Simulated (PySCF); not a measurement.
Ga(H)(F)2(NH3) (F2GaH4N), SMILES N.[F][GaH][F] (of its parts, which are bonded in the computed structure), neutral, multiplicity 1.

The structure is a stationary point at ωB97X-D3(BJ)/def2-SVP.

Two levels are set side by side: TDDFT-PBE/def2-SVPD (PySCF) and TDDFT-CAM-B3LYP/def2-SVPD (PySCF). Vertical, same geometry. The lowest singlet is HOMO→LUMO 98 % with PBE and HOMO→LUMO 90 % with the other functional; states are paired by order. Differences are taken from unrounded values.

```
quantity                               TDDFT-CAM-B3LYP
-------------------------------------  ---------------
lowest singlet excitation (eV)                    8.01
lowest triplet excitation (TDA) (eV)              7.45
first bright state (f over 0.05) (eV)             8.01
its oscillator strength                           0.13
```

Problem. What does TDDFT-PBE give, and how far is it from TDDFT-CAM-B3LYP? (The exact figures need the calculation; the answer reports its results.)

Solution. 
```tsv
quantity	TDDFT-PBE	TDDFT-PBE minus TDDFT-CAM-B3LYP
lowest singlet excitation (eV)	6.35	-1.66
lowest triplet excitation (TDA) (eV)	6.13	-1.32
first bright state (f over 0.05) (eV)	6.95	-1.06
its oscillator strength	0.06	-0.06
```

A lower first singlet is the usual sign of a functional without exact exchange. Differences between two approximate levels are no errors against the true value.

Rough cost on one machine, each run with all the roots and properties that it gave: TDDFT-CAM-B3LYP against TDDFT-PBE about 7 times.
